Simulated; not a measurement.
The numbers below are computed, except where a source is named.
Tm+, 68 electrons, occupied as [Xe] 4f13 6p1 (not the ground configuration).

Code: a radial shooting solver on a logarithmic mesh with Libxc functionals. Model: non-relativistic Kohn-Sham, SCAN, spin-polarised, spherical densities, point nucleus; open shells are filled with parallel spins first (spin-orbit coupling, left out, can overturn this in heavy ions); meta-GGA in the generalised Kohn-Sham scheme; relativity is left out, which matters for an element this heavy.

Energy parts (eV):
part                      energy
total                 -352242.42
kinetic                352144.02
electron-nucleus      -837863.40
Hartree                140924.62
exchange-correlation    -7447.67

Orbitals (lengths in bohr, moments of r in powers of bohr; <r^-3> diverges for s and p1/2; r(90%) holds 90 % of the orbital's charge):
| orbital | occ. | eigenvalue (eV) | r(90%) | <1/r> | <r^-3> |
|---|---|---|---|---|---|
| 1s up | 1 | -55157.97 | 0.0390 | 68.45 | - |
| 1s down | 1 | -55157.96 | 0.0390 | 68.45 | - |
| 2s up | 1 | -8944.982 | 0.143 | 16.01 | - |
| 2s down | 1 | -8944.937 | 0.143 | 16.01 | - |
| 2p up | 3 | -8539.786 | 0.127 | 16.02 | 11370 |
| 2p down | 3 | -8539.756 | 0.127 | 16.02 | 11370 |
| 3s up | 1 | -2009.317 | 0.347 | 6.110 | - |
| 3s down | 1 | -2008.674 | 0.347 | 6.111 | - |
| 3p up | 3 | -1823.804 | 0.340 | 6.043 | 2379 |
| 3p down | 3 | -1823.205 | 0.340 | 6.044 | 2381 |
| 3d up | 5 | -1479.699 | 0.312 | 5.947 | 412.7 |
| 3d down | 5 | -1479.231 | 0.312 | 5.948 | 412.9 |
| 4s up | 1 | -394.5734 | 0.768 | 2.607 | - |
| 4s down | 1 | -393.4466 | 0.768 | 2.606 | - |
| 4p up | 3 | -319.0525 | 0.794 | 2.508 | 525.1 |
| 4p down | 3 | -317.9136 | 0.794 | 2.507 | 524.5 |
| 4d up | 5 | -183.8281 | 0.863 | 2.298 | 77.58 |
| 4d down | 5 | -182.6677 | 0.864 | 2.297 | 77.45 |
| 5s up | 1 | -53.6234 | 1.93 | 0.9780 | - |
| 5s down | 1 | -53.4446 | 1.94 | 0.9730 | - |
| 5p up | 3 | -33.8979 | 2.23 | 0.8549 | 63.20 |
| 5p down | 3 | -33.7439 | 2.24 | 0.8522 | 62.55 |
| 4f up | 7 | -15.5340 | 1.31 | 1.750 | 12.22 |
| 4f down | 6 | -14.4314 | 1.32 | 1.742 | 12.13 |
| 6p up | 1 | -6.3846 | 6.83 | 0.2583 | 4.899 |

The highest occupied level is 6p up at -6.385 eV. Spin moment in Bohr magnetons: 2. The electron density at the nucleus is 2.345e+05 e/bohr^3. The spin density at the nucleus is 0.318 e/bohr^3 (1s -0.006, 2s -0.139, 3s -1.259, 4s 0.556, 5s 1.166).

The run behind this needed 0.27 s (wall time) on one thread (processor not recorded).
